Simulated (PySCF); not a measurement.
Match the calculated data to a structure.

All candidates are C7H11NSi2.

| technique | computed result |
| --- | --- |
| Rotational structure | rotational constants A, B, C: 2.089, 0.369, 0.337 GHz [GFN2-xTB] |
| Dipole | 0.99 D [PBE0/pcSseg-1] |
| 13C NMR | chemical shifts (computed TMS as zero) by class: 120.1 (1 C), 114.0 (1 C), 104.4 (1 C), 83.5 (1 C), 34.7 (1 C), 14.6 (1 C), 4.1 (1 C) ppm [GIAO PBE0/pcSseg-1] |
| 1H NMR | chemical shifts (computed TMS as zero) by class: 4.80 (1 H), 4.73 (1 H), 4.73 (1 H), 4.24 (1 H), 2.70 (1 H), 1.94 (1 H), 1.05 (1 H), 0.77 (2 H), 0.14 (1 H), -0.12 (1 H) ppm [GIAO PBE0/pcSseg-1] |
| NMR, other nuclei | isotropic shieldings of nuclei other than C and H, by class: 213 (1 N), 411 (1 Si), 444 (1 Si) ppm [GIAO PBE0/pcSseg-1] |

The electronic properties come from PySCF, for the isolated species, density fitting. Levels stand in brackets. Isolated species at its GFN2-xTB geometry (one conformer only). NMR values are class means; diastereotopic atoms form classes of their own.

Question: Which candidate is it?
A. `C=CCCC#C[SiH2][SiH2]C#N`
B. `C=C[SiH2]C#C[Si@H](C#N)CC`
C. `CCC1=C[SiH2]C=C[Si@@H]1C#N`
D. `C#C[SiH2]C#C[SiH2][C@@H]1C[C@@H]1N`

Answer: D. It is `C#C[SiH2]C#C[SiH2][C@@H]1C[C@@H]1N`. Numbering: `[CH:1]#[C:2][SiH2:3][C:4]#[C:5][SiH2:6][C@@H:7]1[CH2:8][C@@H:9]1[NH2:10]`. Its formula, C7H11NSi2, gives 5 degrees of unsaturation: 1 ring and 4 π bonds in the structure found. 7 carbons fall into 7 classes; from least to most shielded: alkyne carbon [C5] (120.1 ppm), alkyne carbon [C4] (114.0 ppm), terminal alkyne carbon [C1] (104.4 ppm), alkyne carbon [C2] (83.5 ppm), ring sp3 carbon bound to nitrogen [C9] (34.7 ppm), three-membered-ring carbon [C8] (14.6 ppm), ring sp3 carbon bound to silicon [C7] (4.1 ppm). Hydrogen classes from least to most shielded: 1 H on an SiH2 silicon, Si6 (4.80 ppm), 1 H on an SiH2 silicon, Si3 (4.73 ppm), 1 H on an SiH2 silicon, Si3 (4.73 ppm), 1 H on an SiH2 silicon, Si6 (4.24 ppm), 1 H on an sp3 carbon bound to nitrogen, C9 (2.70 ppm), 1 H on a terminal alkyne carbon, C1 (1.94 ppm), 1 H on a three-membered-ring carbon, C8 (1.05 ppm), 2 H on a primary amine nitrogen, N10 (0.77 ppm, a mean of values up to 2.0 ppm apart in this geometry), 1 H on a three-membered-ring carbon, C8 (0.14 ppm), 1 H on an sp3 carbon bound to silicon, C7 (-0.12 ppm). The other shieldings belong to: 213 ppm, primary amine nitrogen [N10]; 411 ppm, SiH2 silicon [Si6]; 444 ppm, SiH2 silicon [Si3]. The optimised geometry has point group C1 and is an asymmetric top.

The others, at the same levels:
- `C=C[SiH2]C#C[Si@H](C#N)CC` fails: its computed 13C shifts are 144.7 (1 C), 138.7 (1 C), 123.4 (1 C), 121.1 (1 C), 111.5 (1 C), 10.7 (1 C), 9.7 (1 C) ppm, 1H shifts are 6.52 (1 H), 6.51 (1 H), 6.27 (1 H), 4.83 (1 H), 4.80 (1 H), 4.54 (1 H), 1.38 (3 H), 0.98 (1 H), 0.94 (1 H) ppm and rotational constant A is 1.396 GHz (against 2.089 GHz).
- `C=CCCC#C[SiH2][SiH2]C#N` fails: its computed 13C shifts are 143.9 (1 C), 128.2 (1 C), 124.6 (1 C), 124.1 (1 C), 77.4 (1 C), 38.3 (1 C), 23.1 (1 C) ppm, 1H shifts are 6.16 (1 H), 5.92 (1 H), 5.65 (1 H), 4.49 (2 H), 4.23 (2 H), 2.48 (2 H), 2.36 (2 H) ppm and rotational constant A is 1.155 GHz (against 2.089 GHz).
- `CCC1=C[SiH2]C=C[Si@@H]1C#N` fails: its computed 13C shifts are 167.4 (1 C), 158.1 (1 C), 148.7 (1 C), 146.1 (1 C), 124.7 (1 C), 41.6 (1 C), 18.5 (1 C) ppm, 1H shifts are 7.64 (1 H), 7.33 (1 H), 7.10 (1 H), 5.02 (1 H), 4.70 (1 H), 4.68 (1 H), 2.89 (1 H), 2.31 (1 H), 1.16 (3 H) ppm and rotational constant A is 1.140 GHz (against 2.089 GHz).

Each candidate is one conformer, not necessarily the lowest. Dipoles, sizes and rotational constants follow the conformer. The torsions of the flexible species, by atom-mapped SMILES:
- `[CH:1]#[C:2][SiH2:3][C:4]#[C:5][SiH2:6][C@@H:7]1[CH2:8][C@@H:9]1[NH2:10]`: C5–Si6–C7–C8 117°, H–N10–C9–C8 -31°, H–N10–C9–C8 -150°
- `[CH2:1]=[CH:2][SiH2:3][C:4]#[C:5][Si@H:6]([C:7]#[N:8])[CH2:9][CH3:10]`: C1–C2–Si3–C4 117°, C5–Si6–C9–C10 59°
- `[CH2:1]=[CH:2][CH2:3][CH2:4][C:5]#[C:6][SiH2:7][SiH2:8][C:9]#[N:10]`: C1–C2–C3–C4 113°, C2–C3–C4–C5 -61°, C6–Si7–Si8–C9 -59°
- `[CH3:1][CH2:2][C:3]1=[CH:4][SiH2:5][CH:6]=[CH:7][Si@@H:8]1[C:9]#[N:10]`: C1–C2–C3–C4 -102°

Time and hardware: 4 timed runs behind this (PBE0/pcSseg-1 NMR shielding; inputs of 21 atoms) needed 63 to 75 s of wall time each, on one thread of Arm Neoverse V1 or Arm Neoverse V2. The hosts were shared with other jobs, which can slow a run.
